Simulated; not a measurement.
Reactions of C$_{6}$H$_{16}$ClNSn, SMILES `CC(C)(C)[NH][Sn]([CH3])([CH3])[Cl]`.

Gas-phase electronic energies from the program, PBE0-D4/def2-TZVP geometries. CCSD(T)/CBS adds triple-zeta CCSD(T) − MP2 to the extrapolated MP2 energy (def2 sets, frozen cores). This one scheme is used for every species, atoms too. Functionals use def2-TZVPP. B3LYP here is the variant with VWN-RPA as its local correlation; programs differ in this. No spin–orbit coupling; open shells (•) take unrestricted orbitals. Spin–orbit coupling would lower the free atoms: a little for C, Cl; strongly for Sn. Elements past krypton have def2 core potentials. Bonds to In, Sn are less sure, by a few kJ/mol each and by 10 to 20 or more in all where they break to atoms, as the def2 sets lack core-valence functions. One conformer a species, not always the lowest.

```json
{"reaction": "`CC(C)(C)[NH][Sn]([CH3])([CH3])[Cl]` + `[F][Sn]([Cl])([Cl])[Cl]` → `[CH3][Sn]([CH3])([F])[Cl]` + `CC(C)(C)[NH][Sn]([Cl])([Cl])[Cl]`", "MP2/CBS(def2) (kJ/mol)": "-35", "PBE0-D4 (kJ/mol)": "-35", "B3LYP-D4 (kJ/mol)": "-35"}
{"reaction": "`CC(C)(C)[NH][Sn]([CH3])([CH3])[Cl]` → 6 C• + Cl• + 16 H• + N• + Sn•", "MP2/CBS(def2) (kJ/mol)": "9498", "PBE0-D4 (kJ/mol)": "9424", "B3LYP-D4 (kJ/mol)": "9378"}
{"reaction": "`CC(C)(C)[NH][Sn]([CH3])([CH3])[Cl]` + CH₃NH₂ → `[CH3][Sn]([CH3])([CH3])[Cl]` + `CC(C)(C)NN`", "MP2/CBS(def2) (kJ/mol)": "108", "PBE0-D4 (kJ/mol)": "91", "B3LYP-D4 (kJ/mol)": "97"}
{"reaction": "`CC(C)(C)[NH][Sn]([CH3])([CH3])[Cl]` + CH₄ → `[CH3][Sn]([CH3])([CH3])[Cl]` + `CC(C)(C)N`", "MP2/CBS(def2) (kJ/mol)": "34", "PBE0-D4 (kJ/mol)": "24", "B3LYP-D4 (kJ/mol)": "32"}
{"reaction": "`CC(C)(C)[NH][Sn]([CH3])([CH3])[Cl]` + H–F → `[CH3][Sn]([CH3])([F])[Cl]` + `CC(C)(C)N`", "MP2/CBS(def2) (kJ/mol)": "-42", "PBE0-D4 (kJ/mol)": "-60", "B3LYP-D4 (kJ/mol)": "-65"}
{"reaction": "`CC(C)(C)[NH][Sn]([CH3])([CH3])[Cl]` + `[F][In]([F])[Cl]` → `[CH3][Sn]([CH3])([Cl])[Cl]` + `CC(C)(C)[NH][In]([F])[F]`", "MP2/CBS(def2) (kJ/mol)": "-13", "PBE0-D4 (kJ/mol)": "-10", "B3LYP-D4 (kJ/mol)": "-12"}
{"reaction": "`CC(C)(C)[NH][Sn]([CH3])([CH3])[Cl]` + HCl → `[CH3][Sn]([CH3])([Cl])[Cl]` + `CC(C)(C)N`", "MP2/CBS(def2) (kJ/mol)": "-86", "PBE0-D4 (kJ/mol)": "-98", "B3LYP-D4 (kJ/mol)": "-95"}
```

(1) Give the CCSD(T)/CBS values in the same order. (Estimate.)

Largest T1 diagnostic: 0.016, for `[F][In]([F])[Cl]`.

Answers

(1) The program gave: -33, 9415, 103, 31, -51, -11, -87 kJ/mol.

Wall-clock times of runs on species here (2 to 25 atoms): PBE0-D4/def2-TZVPP single point (14 runs), 0.15 to 14 s each on 2 to 6 threads, plus one NVIDIA H100 GPU for 5 of the runs; B3LYP-D4/def2-TZVPP single point (14 runs), 0.25 to 12 s each on 2 to 6 threads, plus one NVIDIA H100 GPU for 5 of the runs; CCSD(T)/def2-TZVPP single point (14 runs), 0.25 s to 10 min each on 2 to 6 threads, plus one NVIDIA H100 GPU for 7 of the runs; PBE0-D4/def2-TZVP vibrational analysis (9 runs), 1.2 s to 5.1 min each on 2 to 4 threads, plus one NVIDIA H100 GPU for 2 of the runs. They ran on AMD EPYC 7R13 or Arm Neoverse V2 (where recorded). Some hosts and some GPUs were shared with other jobs. The program was a development build.
